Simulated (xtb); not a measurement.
The aim was a calculation of C$_{4}$H$_{10}$Be, charge -1, doublet, geometry from GFN2-xTB (such geometries of metal compounds can be far from the true shape) (a state made from the parent by changing its charge; the spin is typed, not shown lowest), atoms displaced at random by about 0.06 Å a coordinate with xtb with GFN2-xTB.

xtb was given this input:
```
$ xtb mol.xyz --gfn 2 --chrg -1 --uhf 1 --opt --cycles 2 --json

# file mol.xyz
15

Be     1.00719954     0.38369487    -0.33635926
C      1.35991031    -0.61433509     1.05363482
C      1.00701787    -1.91293504     0.32627655
H      0.88780153    -0.52988888     1.93322366
H      2.40741826    -0.76744454     1.54454720
H      1.55099120    -2.21177910    -0.51902308
H     -0.08922008    -1.88968840     0.15177026
H      1.14049807    -2.69950566     1.06588034
C     -0.98568228     0.48890899    -0.51641861
C     -1.58910081     1.87643339    -1.01105171
H     -1.39612961     0.30370856     0.51541687
H     -1.47776162    -0.19620542    -1.17070177
H     -1.20099215     2.05879028    -1.89855422
H     -1.21534970     2.71835538    -0.43316719
H     -2.76105677     1.95465364    -0.99606827
```

It wrote (shortened):

```
     #   Z sym  total        # sym  WBO       # sym  WBO       # sym  WBO
 ---------------------------------------------------------------------------
     1   4 Be   1.105 --     2 C    0.595     9 C    0.594
     2   6 C    3.609 --     3 C    1.030     4 H    0.986     5 H    0.979
                             1 Be   0.595
     3   6 C    3.967 --     2 C    1.030     7 H    1.005     6 H    0.998
                             8 H    0.972
     4   1 H    0.990 --     2 C    0.986
     5   1 H    0.987 --     2 C    0.979
     6   1 H    0.996 --     3 C    0.998
     7   1 H    0.999 --     3 C    1.005
     8   1 H    0.995 --     3 C    0.972
     9   6 C    3.596 --    10 C    1.012    11 H    0.986    12 H    0.981
                             1 Be   0.594
    10   6 C    3.970 --     9 C    1.012    14 H    0.992    13 H    0.991
                            15 H    0.978
    11   1 H    0.990 --     9 C    0.986
    12   1 H    0.988 --     9 C    0.981
    13   1 H    0.999 --    10 C    0.991
    14   1 H    0.998 --    10 C    0.992
    15   1 H    0.997 --    10 C    0.978
 ---------------------------------------------------------------------------

Topologies differ in total number of bonds
Writing topology from bond orders to xtbtopo.mol

molecular dipole:
                 x           y           z       tot (Debye)
 q only:        0.438       0.691      -0.796
   full:       -0.841      -0.499       0.132       2.509
molecular quadrupole (traceless):
                xx          xy          yy          xz          yz          zz
 q only:       -2.578      10.105      -0.697      -8.919       5.030       3.275
  q+dip:       -3.574       4.196      -0.256      -4.431       5.099       3.830
   full:       -4.460       3.667       1.425      -3.948       5.345       3.035

optimized geometry written to: xtbopt.xyz

           -------------------------------------------------
          | TOTAL ENERGY              -14.366878831141 Eh   |
          | GRADIENT NORM               0.011932240523 Eh/α |
          | HOMO-LUMO GAP               3.224642858131 eV   |
           -------------------------------------------------

normal termination of xtb
```

Task: Find the mistake and give the fix.

Result: --cycles 2 stops the optimiser early. The run doesn't converge: `*** FAILED TO CONVERGE GEOMETRY OPTIMIZATION IN 2 ITERATIONS ***`. Mend: leave the default.
```diff
-$ xtb mol.xyz --gfn 2 --chrg -1 --uhf 1 --opt --cycles 2 --json
+$ xtb mol.xyz --gfn 2 --chrg -1 --uhf 1 --opt --json
```
The mended run converges to -14.36748 Eh.
